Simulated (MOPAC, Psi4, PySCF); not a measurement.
Conformational energy of SMILES C=Cc1ccc(O)s1 (C6H6OS). Scanned: dihedral S8–C6–O7–H14; all other coordinates were relaxed at GFN2-xTB. Points at φ and −φ are mirror images. Heavy atoms are numbered in the order of the SMILES C=Cc1ccc(O)s1, hydrogens after them in the order of the atoms that carry them; the mirror image has the same energies with the sign of each dihedral reversed.

PM7, restricted, heats of formation // GFN2-xTB (MOPAC); RHF/6-31G* = PySCF with restricted Hartree-Fock/6-31G*, spherical d, density fitting // GFN2-xTB; RKS-LDA (SVWN5)/6-31G* = restricted LDA (SVWN5)/6-31G*, spherical d, density fitting // GFN2-xTB in PySCF; PBE-D3(BJ)/def2-SVP // GFN2-xTB (Psi4).

Energies relative to the lowest point of each profile, in kJ/mol; the last columns give the difference from PBE-D3(BJ):

```csv
φ / °,PM7,RHF/6-31G*,RKS-LDA (SVWN5)/6-31G*,PBE-D3(BJ)/def2-SVP,PM7 − PBE-D3(BJ)/def2-SVP,RHF/6-31G* − PBE-D3(BJ)/def2-SVP,RKS-LDA (SVWN5)/6-31G* − PBE-D3(BJ)/def2-SVP
-150,2.9,2.2,2.8,2.9,0.0,-0.6,-0.1
-120,8.7,5.5,7.7,8.3,0.4,-2.8,-0.6
-90,11.7,5.8,8.8,10.0,1.7,-4.2,-1.2
-60,11.1,4.8,5.1,6.2,4.9,-1.4,-1.2
-30,10.4,4.5,1.7,2.2,8.2,2.3,-0.5
0,10.4,4.8,0.9,0.9,9.5,3.9,-0.1
30,10.4,4.5,1.7,2.2,8.2,2.3,-0.5
60,11.1,4.8,5.1,6.2,4.9,-1.4,-1.2
90,11.7,5.8,8.8,10.0,1.7,-4.2,-1.2
120,8.7,5.5,7.7,8.3,0.4,-2.8,-0.6
150,2.9,2.2,2.8,2.9,0.0,-0.6,-0.1
180,0.0,0.0,0.0,0.0,0.0,0.0,0.0
```

PM7 is furthest from PBE-D3(BJ)/def2-SVP at 0 (9.5 kJ/mol, above); its mean absolute difference over the points is 3.3 kJ/mol.

RHF/6-31G* is furthest from PBE-D3(BJ)/def2-SVP at -90 (-4.2 kJ/mol, below); its mean absolute difference over the points is 2.2 kJ/mol.

RKS-LDA (SVWN5)/6-31G* is furthest from PBE-D3(BJ)/def2-SVP at -90 (-1.2 kJ/mol, below); its mean absolute difference over the points is 0.6 kJ/mol.
